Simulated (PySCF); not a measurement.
Compound: C7H11O3 (charge -1).
Structure used (GFN2-xTB), in Å, numbered top down from 1:
```
atom  x, y, z in Å
C1     3.4698   -0.1978   -0.0993
O2     2.8170    0.8185    0.6113
C3     1.4413    0.9318    0.2756
C4     0.5735   -0.2686    0.6737
O5     1.0982   -1.2218    1.2823
C6    -0.7941   -0.2258    0.3113
C7    -1.6080   -1.4326    0.7168
C8    -1.4052    0.8352   -0.3762
C9    -2.9042    0.6695   -0.6799
O10   -0.8641    1.8896   -0.7649
H11    4.5190   -0.1695    0.2009
H12    3.3979   -0.0276   -1.1854
H13    3.0482   -1.1790    0.1341
H14    1.3295    1.1137   -0.8024
H15    1.0815    1.8214    0.7962
H16   -2.4232   -1.1720    1.3974
H17   -0.9403   -2.1218    1.2308
H18   -2.0409   -1.9487   -0.1450
H19   -3.4736    0.5556    0.2410
H20   -3.2545    1.5553   -1.2081
H21   -3.0766   -0.2082   -1.3012
```

Computed geometry: GFN2-xTB, gas phase.

Masses are those of the commonest isotopes; rigid-rotor values at the optimised geometry. The values belong to one conformer with, in the numbering `[CH3:1][O:2][CH2:3][C:4](=[O:5])/[C:6]([CH3:7])=[C:8](/[CH3:9])[O-:10]`, C1–O2–C3–C4 66°, O2–C3–C4–O5 2°, C3–C4–C6–C7 180°.

(1) What are A, B and C (MHz)?

(2) Classify the top.

(3) Is it planar, by Δ = Ic − Ia − Ib?

(4) Give the other two planar moments, Paa and Pbb, and the rms extents of the mass along the axes.

(5) List the rotational levels J(Ka,Kc) to J = 4 (K).

(6) Estimate the classical rotational partition function at 25 K, 50 K and 298.15 K.

## Answers

(1) Ia = 211.49, Ib = 609.27, Ic = 777.38 u·Å²; 505379 MHz·u·Å²/I gives A = 2390, B = 829.5, C = 650.1 MHz.

(2) An asymmetric top; Ray's κ = -0.794.

(3) Not planar: Δ = Ic − Ia − Ib = -43.38 u·Å². For a rigid frame Δ = −2 Σ m c², so Σ m c² = 21.69 u·Å² lies off the ab plane: 9.12 from hydrogen and 12.57 from heavier atoms. The atom farthest from that plane is 1.64 Å away.

(4) Paa = Σ m a² = (Ib + Ic − Ia)/2 = 587.58 and Pbb = Σ m b² = (Ia + Ic − Ib)/2 = 189.80 u·Å². With the mass M = 143.07 u, the rms extents √(P/M) along a, b and c are 2.03, 1.15, 0.39 Å.

(5) Above 0(0,0), as E/k:
J = 1: 1(0,1) 0.071, 1(1,1) 0.146, 1(1,0) 0.154
J = 2: 2(0,2) 0.212, 2(1,2) 0.279, 2(1,1) 0.305, 2(2,1) 0.530, 2(2,0) 0.530
J = 3: 3(0,3) 0.423, 3(1,3) 0.479, 3(1,2) 0.531, 3(2,2) 0.743, 3(2,1) 0.746, 3(3,1) 1.139, 3(3,0) 1.139
J = 4: 4(0,4) 0.700, 4(1,4) 0.744, 4(1,3) 0.830, 4(2,3) 1.026, 4(2,2) 1.036, 4(3,2) 1.424, 4(3,1) 1.425, 4(4,1) 1.977, 4(4,0) 1.977

(6) Point group C1, symmetry number σ = 1; q = (√π/σ)·√((kT/h)³/(ABC)), k/h = 20836.6 MHz/K: 18600 at 25 K, 52500 at 50 K, 765000 at 298.15 K.

Not checked by GFN2-xTB frequencies. These are rigid-rotor constants of the computed structure; measured ground-state constants (B0) also hold zero-point vibration.

Run time: the PBE0/pcSseg-1 NMR shielding run behind this (21 atoms in its input) took 86 s (wall time) on one thread (processor not recorded).
